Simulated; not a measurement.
Results of a calculation; reference values are marked as such.
Lr XII, 92 electrons, occupied as [Rn] 5f6. Level of theory: Dirac Kohn-Sham, PBE, spin-unpolarised, spherical densities, point nucleus; open shells are shared between the two j in proportion to 2j + 1 (a radial shooting solver on a logarithmic mesh with Libxc functionals).

Radial electron density D(r) = 4 pi r^2 rho(r):

| r (bohr) | D(r) (e/bohr) |
|---|---|
| 0.002031 | 92.40 |
| 0.002346 | 104.6 |
| 0.002709 | 117.2 |
| 0.003129 | 129.9 |
| 0.003613 | 142.1 |
| 0.00414 | 152.6 |
| 0.004781 | 161.9 |
| 0.005521 | 168.7 |
| 0.006377 | 172.3 |
| 0.007364 | 172.5 |
| 0.008505 | 169.4 |
| 0.009744 | 164.0 |
| 0.01125 | 157.0 |
| 0.013 | 150.9 |
| 0.01501 | 148.0 |
| 0.01733 | 150.2 |
| 0.01986 | 158.1 |
| 0.02293 | 171.5 |
| 0.02649 | 187.2 |
| 0.03059 | 200.0 |
| 0.03533 | 205.2 |
| 0.0408 | 200.1 |
| 0.04674 | 187.8 |
| 0.05398 | 173.9 |
| 0.06234 | 167.8 |
| 0.072 | 174.8 |
| 0.08315 | 191.0 |
| 0.09603 | 203.7 |
| 0.11 | 200.4 |
| 0.1271 | 178.4 |
| 0.1467 | 150.1 |
| 0.1695 | 134.6 |
| 0.1957 | 139.6 |
| 0.2242 | 151.9 |
| 0.259 | 152.4 |
| 0.2991 | 130.3 |
| 0.3454 | 96.40 |
| 0.3989 | 69.69 |
| 0.4606 | 58.43 |
| 0.5278 | 55.98 |
| 0.6095 | 52.00 |
| 0.7039 | 43.25 |
| 0.8129 | 33.08 |
| 0.9388 | 24.82 |
| 1.084 | 18.47 |
| 1.242 | 13.06 |
| 1.435 | 7.757 |
| 1.657 | 3.693 |
| 1.913 | 1.351 |
| 2.21 | 0.3653 |
| 2.552 | 0.06930 |
| 2.924 | 0.009909 |
| 3.377 | 0.0008046 |

D(r) has 4 maxima, at r = 0.00691, 0.0353, 0.101, 0.243 bohr, and minima at 0.0153, 0.0623, 0.175 bohr, inside which lie 2.15, 10.74, 30.23 electrons.

Timing: the calculation behind this took 0.19 s on one thread (processor not recorded).
